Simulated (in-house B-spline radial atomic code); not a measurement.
# Lr³⁺: [Xe] (4f5/2)6 (4f7/2)7 5d10 5f14 6s2 6p6 7s1 (with a hole in an inner shell)

All numbers are computed (Dirac-Hartree-Fock, average of the jj configuration; Fermi nucleus of rms radius 5.94651 fm) with an all-electron radial atomic-structure program (B-spline basis), not measured.

Screening seen three ways: the hydrogenic charge with the same mean radius, Z_r = [3n² - l(l+1)]/(2<r>), the one with the same energy, Z_e = n√(-2ε), and Slater's rules. Values are occupation-weighted means over j. An effective charge above Z reflects the relativistic contraction of the inner shells.

| shell | electrons | ε (eV) | <r> (bohr) | Z_r | Z_e | Slater |
| --- | --- | --- | --- | --- | --- | --- |
| 1s | 2 | -154250 | 0.01143 | 131.22 | 106.48 | 102.70 |
| 2s | 2 | -30400 | 0.04703 | 127.58 | 94.54 | 98.85 |
| 2p | 6 | -24863 | 0.04527 | 110.46 | 85.50 | 98.85 |
| 3s | 2 | -8086.7 | 0.1233 | 109.53 | 73.14 | 91.75 |
| 3p | 6 | -6545.5 | 0.129 | 96.91 | 65.80 | 91.75 |
| 3d | 10 | -5125.5 | 0.1202 | 87.34 | 58.23 | 81.85 |
| 4s | 2 | -2282.2 | 0.2649 | 90.60 | 51.81 | 75.25 |
| 4p | 6 | -1764.8 | 0.287 | 80.13 | 45.56 | 75.25 |
| 4d | 10 | -1231.9 | 0.2992 | 70.18 | 38.06 | 63.85 |
| 4f | 13 | -754.08 | 0.2882 | 62.45 | 29.78 | 52.80 |
| 5s | 2 | -582.16 | 0.5362 | 69.93 | 32.71 | 46.20 |
| 5p | 6 | -409.24 | 0.6029 | 60.54 | 27.42 | 46.20 |
| 5d | 10 | -221.56 | 0.6982 | 49.41 | 20.18 | 32.85 |
| 6s | 2 | -117 | 1.167 | 46.26 | 17.60 | 14.35 |
| 6p | 6 | -70.711 | 1.431 | 37.02 | 13.68 | 14.35 |
| 5f | 14 | -56.602 | 0.924 | 34.09 | 10.20 | 21.45 |
| 7s | 1 | -30.392 | 2.821 | 26.06 | 10.46 | 5.20 |

The least bound orbital is 7s1/2 at -30.39 eV, and it is also the most diffuse (<r> = 2.821 bohr). The part-filled 4f shell lies below the filled 5f shell in orbital energy.

For the 1s electron the small component carries 16.7 % of the norm, the zero-frequency Breit interaction raises the level by 766.3 eV, self-energy by 565.1 eV, and vacuum polarisation lowers it by 169.1 eV.

The run behind this took 1.3 s of wall time on one thread (processor not recorded).
